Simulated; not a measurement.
Results of a calculation; reference values are marked as such.
Ionisation ladder of bohrium, from Bh10+ to Bh12+. Each ion is in the ground configuration listed by NIST, and IE = E(next ion) - E(this ion). Code: a radial shooting solver on a logarithmic mesh with Libxc functionals. Model: Dirac Kohn-Sham, BLYP, spin-unpolarised, spherical densities, point nucleus; open shells are shared between the two j in proportion to 2j + 1.

| species | configuration | E (hartree) | IE, Delta-SCF (eV) | IE, NIST (eV) | kind | error (eV) |
|---|---|---|---|---|---|---|
| Bh10+ | [Rn] 5f11 | -41859.7191 | 205.80 | 198 | theory | +7.8 |
| Bh11+ | [Rn] 5f10 | -41852.1562 | 231.72 | 228 | theory | +3.7 |
| Bh12+ | [Rn] 5f9 | -41843.6407 | 258.38 | 255 | theory | +3.4 |

Reference values: NIST Atomic Spectra Database (exp. = measured, semi-emp. = semi-empirical, theory = theoretical value adopted there). The ionisation energy per charge of the ion left behind rises most, in proportion, at Bh11+ ([Rn] 5f10), from 18.709 to 19.310 eV. Spin polarisation and multiplet splitting are left out, so open shells lie too high by an amount that depends on their filling. Sharing an open shell by 2j + 1 raises it above the true ground level by a part of the spin-orbit splitting, which enters the differences from NIST.

Beside tabulated values, note that spin-unpolarised runs miss the spin-polarisation part of the exchange energy of open shells.

Time and hardware: 4 timed runs behind this took 0.23 to 4.3 s of wall time each, on one thread (processor not recorded).
